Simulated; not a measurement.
Input:

Input:
```yaml
crystal:
  periodic: [false, false, false]
  atoms:
    - {symbol: B, position_ang: [-0.23786288, 0.00343873, 0.81000921]}
    - {symbol: B, position_ang: [0.20188960, -0.00291868, -0.68750716]}
    - {symbol: H, position_ang: [-0.56932867, 0.00823067, 1.93877017]}
    - {symbol: H, position_ang: [0.33858303, 1.02002683, -1.29056935]}
    - {symbol: H, position_ang: [0.41061205, -1.03085779, -1.26071108]}
basis:
  gaussian:
    orbitals: cc-pVDZ
magnetization: {spin_polarized: true, initial_magnetization: 1}
correlation: {method: ccsdt_q, electrons: outside_noble_gas}
```

### Question
Which total energy does the run end on?

### Answer
-51.20706 Eh (CCSDT(Q)/cc-pVDZ). The basis has 43 functions.

It need not be the lowest isomer of its formula.
